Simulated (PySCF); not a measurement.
Run record: geometry optimisation, `C=CCBBr`.

Computed with PBE0-D3(BJ)/def2-SVP geometry optimisation, gas phase (PySCF 2.14.0). Start geometry: GFN2-xTB. The input is one job of a driver script: a line of settings, then coordinates in Å.

Command:
```bash
OMP_NUM_THREADS=1 python probes_run.py task.json out
```

Input:
```
{"job": {"xc": "PBE0", "basis": "def2-SVP", "d3": "d3bj", "grid": 1, "shake": 0.01, "kind": "geom"}, "charge": 0, "multiplicity": 1}
C      1.844120     0.412500     0.112020
C      0.740480    -0.281140     0.367390
C     -0.449080    -0.401340    -0.562830
B     -1.772410     0.150070    -0.013630
Br    -2.091090     0.471530     1.788330
H      1.933960     0.981750    -0.821800
H      2.648030     0.513740     0.806900
H      0.673370    -0.798290     1.306020
H     -0.190200     0.066810    -1.498110
H     -0.586290    -1.467730    -0.765630
H     -2.712770     0.326270    -0.734320
```

Output:
```
step   0  E = -2716.04827558  max force = 0.029216
step   1  E = -2716.05285013  max force = 0.004284
step   2  E = -2716.05296883  max force = 0.001740
step   3  E = -2716.05296477  max force = 0.002716
step   4  E = -2716.05299699  max force = 0.000501
step   5  E = -2716.05300529  max force = 0.000317
optimisation converged
```

Energies in Eh; «max force» is the largest Cartesian gradient component in Eh/bohr.

Give the first gradient maximum in eV/Å.

With 1 Eh/bohr = 51.422 eV/Å, 1.502 eV/Å.

Main results: final energy -2716.05301 Eh after 5 steps; dipole 1.16 D.

Where do the atoms end?

0.066 Å rms from the input after alignment:
```
atom  x, y, z in Å
C1     1.2079    0.2789    0.0390
C2     0.0869   -0.3922    0.3055
C3    -1.0931   -0.4891   -0.6044
B4    -2.4857   -0.0011   -0.0973
Br5   -2.8443    0.3682    1.7398
H6     1.3491    0.8125   -0.9069
H7     2.0278    0.3230    0.7602
H8    -0.0065   -0.9047    1.2704
H9    -0.8949   -0.0226   -1.5858
H10   -1.3024   -1.5544   -0.8545
H11   -3.4227    0.1202   -0.8467
```

Hardware: one thread of an Arm Neoverse V1, shared host with 32 logical CPUs at a one-minute load of 18. Cost: 37 s of wall time, 0.50 GiB resident at most.
Labels such as C1 count atoms from 1, the log's own numbers from 0.
